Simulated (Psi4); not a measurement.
C3H9SiTe, charge +1, singlet, at a GFN2-xTB geometry (a state made from the parent by changing its charge) (all electrons, no relativity); Psi4 with PBE/STO-3G.

The Psi4 input:
```
memory 2 GB

molecule {
1 1
  C    -0.83904068    1.52898452   -1.90901237
  Si   -0.46233730   -0.24052624   -1.29983300
  C     1.04790900   -1.09606218   -2.09443204
  C    -1.97805725   -1.35332474   -0.97052193
  Te    0.43579287    0.22671677    1.22520497
  H    -1.21501114    1.49723773   -2.92852557
  H    -1.59474686    2.01509542   -1.29518113
  H     0.05104906    2.15501822   -1.90646577
  H     1.92514487   -0.45214670   -2.09062236
  H     1.30564397   -2.01980887   -1.58018583
  H     0.82923947   -1.34663955   -3.12940230
  H    -2.44897904   -1.62534817   -1.91180018
  H    -1.69970945   -2.27531896   -0.46393177
  H    -2.72600447   -0.84757959   -0.36308368
}

set basis sto-3g
set scf_type pk
set puream false

energy('pbe')
print_variables()
```

Q: What does Psi4 print? Leave out banner, timings and long lists.

A: 
```
   => Loading Basis Set <=

    Name: STO-3G
    Role: ORBITAL
    Keyword: BASIS

         ---------------------------------------------------------
                                   SCF
               by Justin Turney, Rob Parrish, Andy Simmonett
                          and Daniel G. A. Smith
                              RKS Reference
         ---------------------------------------------------------

  ==> Geometry <==

    Molecular point group: c1
    Full point group: C1

    Geometry (in Angstrom), charge = 1, multiplicity = 1:

       Center              X                  Y                   Z               Mass
    ------------   -----------------  -----------------  -----------------  -----------------
         C           -0.921966917803     1.485842996525    -2.142154411682    12.000000000000
         SI          -0.545263537803    -0.283667763475    -1.532975041682    27.976926534650
         C            0.964982762197    -1.139203703475    -2.327574081682    12.000000000000
         C           -2.060983487803    -1.396466263475    -1.203663971682    12.000000000000
         TE           0.352866632197     0.183575246525     0.992062928318   129.906222748000
         H           -1.297937377803     1.454096206525    -3.161667611682     1.007825032230
         H           -1.677673097803     1.971953896525    -1.528323171682     1.007825032230
         H           -0.031877177803     2.111876696525    -2.139607811682     1.007825032230
         H            1.842218632197    -0.495288223475    -2.323764401682     1.007825032230
         H            1.222717732197    -2.062950393475    -1.813327871682     1.007825032230
         H            0.746313232197    -1.389781073475    -3.362544341682     1.007825032230
         H           -2.531905277803    -1.668489693475    -2.144942221682     1.007825032230
         H           -1.782635687803    -2.318460483475    -0.697073811682     1.007825032230
         H           -2.808930707803    -0.890721113475    -0.596225721682     1.007825032230

  Running in c1 symmetry.

  Rotational constants: A =      0.09537  B =      0.03319  C =      0.03319 [cm^-1]
  Rotational constants: A =   2859.26174  B =    994.86187  C =    994.86187 [MHz]
  Nuclear repulsion =  502.718046240742865

  Charge       = 1
  Multiplicity = 1
  Electrons    = 92
  Nalpha       = 46
  Nbeta        = 46

  ==> Algorithm <==

  SCF Algorithm Type is PK.
  DIIS enabled.
  MOM disabled.
  Fractional occupation disabled.
  Guess Type is SAD.
  Energy threshold   = 1.00e-06
  Density threshold  = 1.00e-06
  Integral threshold = 1.00e-12

  ==> Primary Basis <==

  Basis Set: STO-3G
    Blend: STO-3G
    Number of shells: 34
    Number of basis functions: 62
    Number of Cartesian functions: 62
    Spherical Harmonics?: false
    Max angular momentum: 2

  ==> DFT Potential <==

   => LibXC <=

    Version 7.1.2
    S. Lehtola, C. Steigemann, M. J. T. Oliveira, and M. A. L. Marques,  SoftwareX 7, 1–5 (2018) (10.1016/j.softx.2017.11.002)

   => Composite Functional: PBE <=

    PBE GGA Exchange-Correlation Functional

    J.P. Perdew et. al., Phys. Rev. Lett., 77(18), 3865-3868, 1996

    Deriv               =              1
    GGA                 =           TRUE
    Meta                =          FALSE

    Exchange Hybrid     =          FALSE
    MP2 Hybrid          =          FALSE

   => Exchange Functionals <=

    1.0000     XC_GGA_X_PBE

   => Correlation Functionals <=

    1.0000     XC_GGA_C_PBE

   => LibXC Density Thresholds  <==

    XC_GGA_C_PBE:  1.00E-12
    XC_GGA_X_PBE:  1.00E-15

   => Molecular Quadrature <=

    Radial Scheme          =       TREUTLER
    Pruning Scheme         =           NONE
    Nuclear Scheme         =       TREUTLER

    Blocking Scheme        =         OCTREE
    BS radius alpha        =              1
    Pruning alpha          =              1
    Radial Points          =             75
    Spherical Points       =            302
[...]
   @RKS iter  69: -6956.14473447543060    5.72337e-04   5.72987e-04 ADIIS/DIIS
   @RKS iter  70: -6956.14466537485896    6.91006e-05   5.82867e-04 ADIIS/DIIS
   @RKS iter  71: -6956.14508201847002   -4.16644e-04   5.24558e-04 ADIIS/DIIS
   @RKS iter  72: -6956.14526414652209   -1.82128e-04   5.32689e-04 ADIIS/DIIS
   @RKS iter  73: -6956.14624044792981   -9.76301e-04   3.75194e-04 ADIIS/DIIS
   @RKS iter  74: -6956.14609805702094    1.42391e-04   3.79515e-04 ADIIS/DIIS
   @RKS iter  75: -6956.14555834523344    5.39712e-04   4.56580e-04 ADIIS/DIIS
   @RKS iter  76: -6956.14495015261764    6.08193e-04   5.47341e-04 ADIIS/DIIS
   @RKS iter  77: -6956.14455057992473    3.99573e-04   5.98187e-04 ADIIS/DIIS
   @RKS iter  78: -6956.14475028136803   -1.99701e-04   5.71501e-04 ADIIS/DIIS
   @RKS iter  79: -6956.14499375445757   -2.43473e-04   5.39686e-04 ADIIS/DIIS
   @RKS iter  80: -6956.14481241696649    1.81337e-04   5.78041e-04 ADIIS/DIIS
   @RKS iter  81: -6956.14608299000884   -1.27057e-03   4.14700e-04 ADIIS/DIIS
   @RKS iter  82: -6956.14486916464557    1.21383e-03   5.53000e-04 ADIIS/DIIS
   @RKS iter  83: -6956.14495075114155   -8.15865e-05   5.42675e-04 ADIIS/DIIS
   @RKS iter  84: -6956.14607637568861   -1.12562e-03   3.79631e-04 ADIIS/DIIS
   @RKS iter  85: -6956.14564249518935    4.33880e-04   4.44697e-04 ADIIS/DIIS
   @RKS iter  86: -6956.14594135564130   -2.98860e-04   4.02697e-04 ADIIS/DIIS
   @RKS iter  87: -6956.14615016717562   -2.08812e-04   3.72764e-04 ADIIS/DIIS
   @RKS iter  88: -6956.14622649572357   -7.63285e-05   3.58901e-04 ADIIS/DIIS
   @RKS iter  89: -6956.14588207717134    3.44419e-04   3.90883e-04 ADIIS/DIIS
   @RKS iter  90: -6956.14575131589390    1.30761e-04   4.15208e-04 ADIIS/DIIS
   @RKS iter  91: -6956.14511507203315    6.36244e-04   5.04272e-04 ADIIS/DIIS
   @RKS iter  92: -6956.14507351021530    4.15618e-05   5.04663e-04 ADIIS/DIIS
   @RKS iter  93: -6956.14488911333865    1.84397e-04   5.29702e-04 ADIIS/DIIS
   @RKS iter  94: -6956.14626584815323   -1.37673e-03   3.82445e-04 ADIIS/DIIS
   @RKS iter  95: -6956.14541787269445    8.47975e-04   4.99580e-04 ADIIS/DIIS
   @RKS iter  96: -6956.14549501279635   -7.71401e-05   4.87460e-04 ADIIS/DIIS
   @RKS iter  97: -6956.14600020415128   -5.05191e-04   4.14364e-04 ADIIS/DIIS
   @RKS iter  98: -6956.14585917588829    1.41028e-04   4.29409e-04 ADIIS/DIIS
   @RKS iter  99: -6956.14584088289121    1.82930e-05   4.29094e-04 ADIIS/DIIS
   @RKS iter 100: -6956.14560532007636    2.35563e-04   4.45638e-04 ADIIS/DIIS

PsiException: Could not converge SCF iterations in 100 iterations.

  Failed to converge.

Traceback (most recent call last):
  File "psi4", line 375, in <module>
  File "<string>", line 36, in <module>
  File "site-packages/psi4/driver/driver.py", line 533, in energy
  File "site-packages/psi4/driver/procrouting/proc.py", line 2760, in run_scf
  File "site-packages/psi4/driver/procrouting/proc.py", line 2047, in scf_helper
  File "site-packages/psi4/driver/procrouting/scf_proc/scf_iterator.py", line 93, in scf_compute_energy
  File "site-packages/psi4/driver/procrouting/scf_proc/scf_iterator.py", line 86, in scf_compute_energy
  File "site-packages/psi4/driver/procrouting/scf_proc/scf_iterator.py", line 609, in scf_iterate

psi4.driver.p4util.exceptions.SCFConvergenceError: Could not converge SCF iterations in 100 iterations.

Printing out the relevant lines from the Psithon --> Python processed input file:
    """)
    core.IO.set_default_namespace("")
    core.set_global_option("BASIS", "sto-3g")
    core.set_global_option("SCF_TYPE", "pk")
    core.set_global_option("PUREAM", "false")
--> energy('pbe')
    print_variables()

!-------------------------------------------------------!
!                                                       !
!  Could not converge SCF iterations in 100 iterations. !
!                                                       !
!-------------------------------------------------------!
```

Convergence was not reached.
